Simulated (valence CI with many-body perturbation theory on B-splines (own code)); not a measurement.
## Questions on No²⁸⁺

Calculated by configuration interaction combined with many-body perturbation theory (CI+MBPT): six valence electrons over a frozen Dirac-Fock core [Xe] 4f14, a basis of 7 s, 7 p, 8 d, 6 f, 4 g, 1 h functions for each j, with the one-electron correlation potential Σ1 (screened to all orders), the two-electron term Σ2, the three-electron term Σ3, Breit, model QED; selected single and double excitations, second order for the rest, scaled by the run's own slope (own B-spline code, finite nucleus).

The last digits are not significant, and no measured levels were compared; by estimate large intervals hold to a few tenths of a per cent, small ones and those within an open d or f shell to about a per cent. Not all symmetries were solved, so the list stops early. Among the levels kept, up to 510 cm⁻¹ of a level comes from second order outside the variational space, and about a tenth of that is noise between levels of different J, which matters for small intervals. Only levels of the ground parity were solved; by the run's estimate the other parity begins above the list, which can be wrong where configurations are misplaced.

Levels are named by their leading jj configuration (3d3/2^4 stands for four electrons in 3d with j = 3/2), which in mixed levels can hold well under half, so a name can repeat and another be missing.

Rates and lifetimes use the calculated energies. Strong lines usually hold to 10 to 20 %, long lifetimes can be off by a factor of two.

Q: What is the ground level?

A: (5d3/2^4 5d5/2^2) J=4, composition 41 % 5d6 3F + 29 % 5d6 5D + 14 % 5d6 1G, g = 1.241.

Q: How well does LS coupling describe the low levels?

A: Among the lowest 6 levels the leading LS term, summed over configurations, holds 48 % on average. For single configurations the figures are 47 % in LS and 97 % in jj coupling. Terms mix most in the J = 2 level at 15257 cm⁻¹, where the leading one holds 38 %.

Q: Name the longest-lived excited levels whose lifetime is computed, and their main decay.

A: (5d3/2^4 5d5/2^2) J=2 at 15257 cm⁻¹ lives 333 s, mostly by E2 to (5d3/2^4 5d5/2^2) J=4; (5d3/2^4 5d5/2^2) J=0 at 54057 cm⁻¹ lives 834 ms, mostly by E2 to (5d3/2^4 5d5/2^2) J=2.

Q: What is the ionisation energy?

A: 841.54 eV; NIST lists 840 ± 4 eV (theoretical).

The calculation behind this needed 36 min of wall time on one thread of Intel Xeon at 2.3 GHz. The host was shared with other jobs, which can slow a run.
